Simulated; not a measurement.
One change: `[SiH3]N([SiH3])[Si]Br` becomes `[CH3][Zn][N]([SiH3])[SiH3]`.

PBE0-D4/def2-TZVP geometries, multiplicity 1. Each molecule was computed in one conformer, which needn't be the lowest.

Scalar relativity is left out up to krypton.

| property | `[SiH3]N([SiH3])[Si]Br` |
| --- | --- |
| size of the dipole moment (PBE/def2-TZVPP) / D | 1.66 |
| LUMO energy (ωB97M-V/def2-TZVPP) / eV | -0.22 |
| HOMO–LUMO gap (ωB97M-V/def2-TZVPP) / eV | 9.01 |
| HOMO energy (ωB97M-V/def2-TZVPP) / eV | -9.23 |
| HOMO–LUMO gap (PBE/def2-TZVPP) / eV | 3.20 |
| LUMO energy (PBE0/def2-TZVPP) / eV | -2.15 |

Problem. Give the same properties after the change, and the shifts. (Best estimate.)

Solution. The program gave:
| property | `[CH3][Zn][N]([SiH3])[SiH3]` | shift |
| --- | --- | --- |
| size of the dipole moment (PBE/def2-TZVPP) / D | 1.83 | 0.17 |
| LUMO energy (ωB97M-V/def2-TZVPP) / eV | 0.89 | 1.11 |
| HOMO–LUMO gap (ωB97M-V/def2-TZVPP) / eV | 10.45 | 1.44 |
| HOMO energy (ωB97M-V/def2-TZVPP) / eV | -9.57 | -0.34 |
| HOMO–LUMO gap (PBE/def2-TZVPP) / eV | 4.61 | 1.41 |
| LUMO energy (PBE0/def2-TZVPP) / eV | -0.61 | 1.54 |

With PBE0 the HOMO falls by 0.13 eV and the LUMO rises by 1.54 eV, so the gap widens by about 1.67 eV. PBE moves the HOMO by 0.07 eV and ωB97M-V by -0.34 eV. Dipoles are sizes alone; their direction can turn.

Spin–orbit coupling is left out; it splits and shifts lone-pair levels of the heavy atoms by tenths of an eV.

Positive LUMOs are unbound, so they and the gaps depend on the basis.

Wall times of runs on species here (11 to 14 atoms): B97M-V/def2-TZVPP single point (2 runs), 2.8 to 3.5 s each; PBE0-D4/def2-TZVPP single point (2 runs), 2.3 to 5.5 s each; PBE0-D4/def2-TZVP relaxation (2 runs), 14 to 19 s each; PBE0-D4/def2-TZVP vibrational analysis (2 runs), 83 s to 2.1 min each. They ran on one NVIDIA H100 GPU, with 2 to 3 threads of AMD EPYC 7R13 (where recorded). Some hosts and some GPUs were shared with other jobs. The program was a development build.
